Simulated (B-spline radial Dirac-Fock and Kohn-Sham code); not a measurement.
## Cf⁶⁺: photoemission with 152 eV photons

System: Cf⁶⁺ in the configuration [Rn] 5f6.

The run's input, task.json:

```json
{"items": [{
  "Z": 98,
  "q": 6,
  "cfg": [[1, 0, 2], [2, 0, 2], [2, 1, 6], [3, 0, 2], [3, 1, 6], [3, 2, 10], [4, 0, 2], [4, 1, 6], [4, 2, 10], [4, 3, 14], [5, 0, 2], [5, 1, 6], [5, 2, 10], [5, 3, 6], [6, 0, 2], [6, 1, 6]],
  "A": 251,
  "rrms": 5.8435,
  "do": ["binding", "quiet", "photo", "scan"],
  "hv": [35.7, 56.3, 63.2, 68.2, 77.7, 152.0, 247.0, 340.0, 354.0, 476.0, 636.0, 746.0, 1160.0, 1320.0, 1740.0, 3200.0, 6710.0, 8480.0, 18800.0, 40900.0, 75600.0, 85600.0, 130000.0, 137000.0]
}]}
```

Run with: `python xray_run.py task.json out`

Model: independent-particle photoionisation in a Dirac-Hartree-Slater potential with a Latter tail, all multipoles, thresholds from Dirac-Fock ΔSCF. Program: a radial atomic solver. The asymmetry parameter β is from the dipole term alone. Kinetic energies are from the vacuum level. Open shells are spread statistically over j, without multiplet splitting.

```csv
subshell,electrons,binding (eV),kinetic (eV),σ (kb),β
O6 (5f5/2),2.57,92.61,59.39,866,0.71
O7 (5f7/2),3.43,90.63,61.37,986,0.81
P1 (6s),2,144.2,7.84,62.5,-0.56
P2 (6p1/2),2,115.6,36.38,176,1.42
P3 (6p3/2),4,97.89,54.11,193,-0.30
```

Branching ratios of the spin-orbit partners (statistical value in brackets): 5f 1.14 (1.33), 6p 1.10 (2.00).

At such low photon energies correlation between channels can change these cross sections by tens of per cent.

Run: 7.1 s of CPU time on 1 thread of Neoverse-V1 (shared host), peak memory 0.44 GiB.

Values without a named source are computed, but for edge energies of neutral atoms, which are taken from tables.
